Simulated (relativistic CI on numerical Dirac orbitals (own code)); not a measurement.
Method of calculation: Dirac-Coulomb-Breit CI, KLI orbitals optimised for each configuration, QED by a radiative potential, unscaled Slater integrals (own radial code, finite nucleus).

CI space (outside the closed core [Ar] 3d10): 4s2.4p6.4d10.4f, 4s2.4p6.4d9.4f2, 4s2.4p5.4d10.4f2, 4s2.4p6.4d10.5s, 4s2.4p6.4d10.5p, 4s.4p6.4d10.4f2, 4s2.4p6.4d9.4f.5s, 4s2.4p6.4d10.5d, 4s2.4p6.4d9.4f.5p, 4s2.4p6.4d10.5f, 4s2.4p6.4d10.5g, 4s2.4p5.4d10.4f.5s, 4s2.4p6.4d10.6s, 4s2.4p6.4d9.4f.5f, 4s2.4p6.4d10.6p, 4s2.4p6.4d10.6d, 4s2.4p6.4d10.6f, 4s.4p6.4d10.5s2, 4s2.4p6.4d10.7s, 4s2.4p6.4d10.7p, 4s.4p6.4d10.4f.5p, 4s.4p6.4d10.5s.5d, 4s2.4p6.4d10.8s, 4p6.4d10.4f3, 4p6.4d9.4f4, 4p5.4d10.4f4, 4p6.4d9.4f3.5s. Double excitations out of closed p, d and f shells are left out; levels of such configurations are missing from the list, as are those of other unlisted configurations, and high levels can miss mixing partners. These lack a partner that the ground configuration has and come out too high: 4s2.4p6.4d9.4f.5p, 4s2.4p5.4d10.4f.5s, 4s2.4p6.4d9.4f.5f.

At this charge energies of transitions that change n are usually good to better than 1 %, and those within a shell (Δn = 0) to a few per cent.

Outline of the computed level scheme of Rf LVIII. Lowest level of each configuration: 4s2.4p6.4d10.4f 2F°_5/2 at 0.000 eV; 4s2.4p6.4d9.4f2 4F_5/2 at 343.830 eV.

Some strong electric-dipole decays among the lowest 45 levels: 4s2.4p6.4d9.4f2 4G_5/2 → 4s2.4p6.4d10.4f 2F°_5/2 (9.9e+11 s⁻¹); 4s2.4p6.4d9.4f2 2D_5/2 → 4s2.4p6.4d10.4f 2F°_5/2 (2.1e+10 s⁻¹); 4s2.4p6.4d9.4f2 4P_3/2 → 4s2.4p6.4d10.4f 2F°_5/2 (1.6e+10 s⁻¹); 4s2.4p6.4d9.4f2 4F_5/2 → 4s2.4p6.4d10.4f 2F°_5/2 (1.3e+10 s⁻¹); 4s2.4p6.4d9.4f2 4F_9/2 → 4s2.4p6.4d10.4f 2F°_7/2 (9.3e+09 s⁻¹); 4s2.4p6.4d9.4f2 4F_3/2 → 4s2.4p6.4d10.4f 2F°_5/2 (5.5e+09 s⁻¹); 4s2.4p6.4d9.4f2 2D_3/2 → 4s2.4p6.4d10.4f 2F°_5/2 (5.0e+09 s⁻¹); 4s2.4p6.4d9.4f2 4D_7/2 → 4s2.4p6.4d10.4f 2F°_5/2 (4.9e+09 s⁻¹).

LS names give the leading component of a level, which can be under half, so a name can repeat, a term be missing and a line seem to break the LS rules.

Time and hardware: the run behind this took 6.1 s of wall time on one thread of Arm Neoverse N1. The host was shared, so the time is rough.
